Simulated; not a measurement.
Input:

Input:
```yaml
crystal:
  periodic: [false, false, false]
  atoms:
    - {symbol: C, position_ang: [-0.37708342, 1.08626761, 0.16283026]}
    - {symbol: C, position_ang: [-1.12385045, -0.28975267, 0.04106663]}
    - {symbol: C, position_ang: [0.33463378, -0.17758331, -0.04545889]}
    - {symbol: O, position_ang: [1.38188572, -0.73333852, -0.18772459]}
    - {symbol: H, position_ang: [-0.34007347, 1.55204714, 1.14085017]}
    - {symbol: H, position_ang: [-0.46474761, 1.77957040, -0.66571637]}
    - {symbol: H, position_ang: [-1.68856913, -0.47548796, -0.86526580]}
    - {symbol: H, position_ang: [-1.56389500, -0.70301121, 0.94130074]}
basis:
  gaussian:
    orbitals: aug-cc-pVDZ
total_charge: 1
magnetization: {spin_polarized: true, initial_magnetization: 1}
correlation: {method: ccsd_t, electrons: outside_noble_gas}
```

Question: Predict the final energy.

Answer: -191.06342 Eh (CCSD(T)/aug-cc-pVDZ). The basis has 128 functions.

This state (charge 1, doublet) is run at the relaxed geometry of the species with charge 0 and multiplicity 1.
